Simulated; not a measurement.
A basis-limit estimate, worked out

An elementary step of CH$_{5}$AlClN, closed shell (CH₅AlClN ([CH3][Al]([NH2])[Cl]) → CH₂AlCl ([CH2][Al][Cl]) + NH₃ (still joined by a long Al–N bond); bonds formed: N2–H4; bonds broken: C3–H4; bonds weakened to dative contacts: Al1–N2). “Start” is the structure reached by relaxing down from the saddle towards the reactants; PBE0-D4/def2-TZVP structures. The saddle:

```
9
angstrom
Al -0.9416 0.2485 0.2718
N 0.5528 0.8219 -0.8112
C 0.0311 -1.2642 0.6979
H 0.8758 -0.1534 -0.1194
Cl -2.3141 1.7402 0.8145
H 0.5841 0.7457 -1.8203
H 1.0858 1.6358 -0.5309
H -0.0308 -1.8118 1.6358
H 0.1569 -1.9627 -0.1382
```

Basis: def2-TZVPP and def2-QZVPP; cores frozen in the correlated methods.

Energies in eV:

| quantity | saddle | start |
| --- | --- | --- |
| Hartree–Fock, triple zeta (X = 3) | -21679.22912 | -21683.10636 |
| Hartree–Fock, quadruple zeta (X = 4) | -21679.88767 | -21683.78198 |
| MP2 correlation, X = 3 | -18.59203 | -17.93600 |
| MP2 correlation, X = 4 | -20.03625 | -19.37578 |
| CCSD(T) correlation, X = 3 | -20.44265 | -19.81399 |

(1) Work out the barrier at the basis limit: extrapolate Hartree–Fock as E(X) = E∞ + A exp(−7.88 √X) and the MP2 correlation as E(X) = E∞ + B X^−2.97 (the exponents that Neese and Valeev fitted for def2-TZVPP and QZVPP), then add CCSD(T) − MP2 in triple zeta.

No T1 diagnostic of these runs exceeds 0.014.

## Answers

(1) Each step is linear, so take the differences first (saddle − start): Hartree–Fock 3.87724 (X = 3) and 3.89431 (X = 4); MP2 correlation -0.65603 and -0.66047; CCSD(T) correlation -0.62866.
Two points give E∞ = E(4) + w [E(4) − E(3)], with w = 1/(exp(7.88 (2 − √3)) − 1) = 0.1377 for Hartree–Fock and w = 1/((4/3)^2.97 − 1) = 0.7407 for the correlation.
Hartree–Fock: 3.89431 + 0.1377 × 0.01707 = 3.8967 eV.
MP2 correlation: -0.66047 + 0.7407 × (-0.00444) = -0.6638 eV.
CCSD(T) − MP2: -0.62866 − (-0.65603) = 0.0274 eV.
Sum: 3.8967 + (-0.6638) + 0.0274 = 3.2603 eV, or 75.18 kcal/mol. Plain CCSD(T) in triple zeta gives 3.2486 eV, so the larger basis shifts the result by 0.0117 eV.

Labels in which every atom is bracketed show which atoms are joined, not bond orders.

For scale, one of the runs: CCSD(T)/def2-TZVPP, 216 basis functions, launched by `dft run in.yaml --threads 4 --pin off --events-out ev --progress --plain --max-ram 9574MiB`. The run took 47 s on 4 CPU threads of an Arm Neoverse V1 (shared host), with 3 GiB of host memory at its peak.
